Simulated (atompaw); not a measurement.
## berkelium: PAW (atompaw) pseudisation with LDA (PW92), scalar-relativistic reference atom.

atompaw 4.2.0.5 was run on this input:

```
Bk 97
LDA-PW scalarrelativistic loggrid 2001 logderivrange -6 5 276
7 7 6 5 0 0
7 1 0
6 2 0
5 3 9
0 0 0
c
c
c
c
c
v
v
c
c
c
c
v
v
c
c
c
v
c
v
3
3.00 2.40 2.65 1.80
n
n
y
1.65
n
y
0.45
n
custom polynom2 7 10 vanderbiltortho besselshape
bessel
1.55
2.25
2.05
3.00
3.00
3.00
1.20
1.20
PWSCFOUT
UPFDX 0.0125d0 UPFXMIN -7.d0 UPFZMESH 97.d0
END
```

Command:

```bash
atompaw < Bk.input > Bk.log
```

Resulting log (summary file):

```
[... start of the log left out ...]
         rc =    3.0128780282955314
        irc =         1530
   rc_shape =    2.4111538999903153
    rc_vloc =    2.6580064059947373
    rc_core =    1.8124020764797244
   Vloc: truncated form - Vps(r)=A.sin(qr)/r for r<rc
   Projector type: improved polynomial pseudization + Vanderbilt ortho.
   Bessel compensation charge shape zeroed at   2.4112E+00

 Number of basis functions     8
 No.   n  nodes  l      Energy         Cp coeff         Occ
  1    6    5    0   -0.4022053E+01  0.3615932E+01  0.2000000E+01
  2    7    6    0   -0.3040941E+00  0.2271114E+03  0.2000000E+01
  3    6    4    1   -0.1758809E+01 -0.5475698E+00  0.6000000E+01
  4    7    5    1   -0.6994608E-01  0.3598423E+02  0.0000000E+00
  5    6    3    2   -0.7916916E-01 -0.1069389E+01  0.0000000E+00
  6  999    4    2    0.1650000E+01 -0.1825087E+01  0.0000000E+00
  7    5    1    3   -0.2746058E+00 -0.5868576E+01  0.9000000E+01
  8  999    2    3    0.4500000E+00 -0.1270380E+02  0.0000000E+00

 Eigenvalues of overlap operator (in the basis of projectors):
    1       -2.00939427E-01
    2        3.85710448E-01
    3        1.66725229E+00
    4        3.93221601E+00
    5        1.77872955E+02
    6        2.02177930E+02
    7        8.21812470E+02
    8        3.21191504E+03

The overlap operator has at least one negative eigenvalue!
It might be not positive definite...
Program is stopping.
This probably means that your projectors are too similar
or that your PAW basis is incomplete.
Advice: try to change your input parameters (f.i. : reference energies).
```

The run stopped because the overlap operator built from these waves and projectors is not positive definite.

The run took about 22 s on one core of a shared server CPU.
